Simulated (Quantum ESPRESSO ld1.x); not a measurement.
Input (ld1.x (Quantum ESPRESSO 7.5)):

```
 &input
    atom='Ac',
    iswitch=1,
    rel=2,
    dft='PZ',
    config='[He] 2s1 5s1',
    rel_dist='energy',
    verbosity='high',
    lsmall=.true.,
    prefix='ld1',
    max_out_wfc=37,
    file_charge='ld1.rho',
 /
```

Command: `OMP_NUM_THREADS=1 ld1.x < ld1.in > ld1.out`

Output (excerpt):

```
     Program LD1 v.7.5 starts

     --------------------------- All-electron run ----------------------------

     dirac relativistic calculation

     atomic number is 89.00
     dft =PZ   lsd =0 sic =0 latt =0  beta=0.20 tr2=1.0E-14
     Exchange-correlation= PZ
                           (   1   1   0   0   0   0   0)
     mesh =2137 r(mesh) =  99.42103 a.u. xmin = -8.00 dx = 0.00800
     1 Ry =  13.60569312 eV, c = 137.03599908

     n l j   nl                  e(Ry)          e(Ha)          e(eV)
     Spin orbit split results
     1 0 0.5 1S 1( 2.00)   -8755.919202375   -4377.959601188-119130.3496773
     2 0 0.5 2S 1( 1.00)   -2210.888706201   -1105.444353100 -30080.6732657
     5 0 0.5 5S 1( 1.00)    -321.695866765    -160.847933383  -4376.8952421
     Averaged results
     1 0     1S 1( 2.00)   -8755.919202375   -4377.959601188-119130.3496773
     2 0     2S 1( 1.00)   -2210.888706201   -1105.444353100 -30080.6732657
     5 0     5S 1( 1.00)    -321.695866765    -160.847933383  -4376.8952421

     final scf error:  4.4E-16 reached in  12 iterations

     Etot =  -20400.233668 Ry,  -10200.116834 Ha, -277559.318920 eV

     Ekin =   26921.582058 Ry,   13460.791029 Ha,  366286.783865 eV
     Encl =  -47584.487104 Ry,  -23792.243552 Ha, -647419.928947 eV
     Eh   =     401.945154 Ry,     200.972577 Ha,    5468.742415 eV
     Exc  =    -139.273776 Ry,     -69.636888 Ha,   -1894.916252 eV
```

Run on one thread of a shared host, so times are rough (Intel(R) Xeon(R) Processor @ 2.60GHz): 0.55 s of CPU time, 0.57 s wall, 12 iterations on 2137 mesh points.
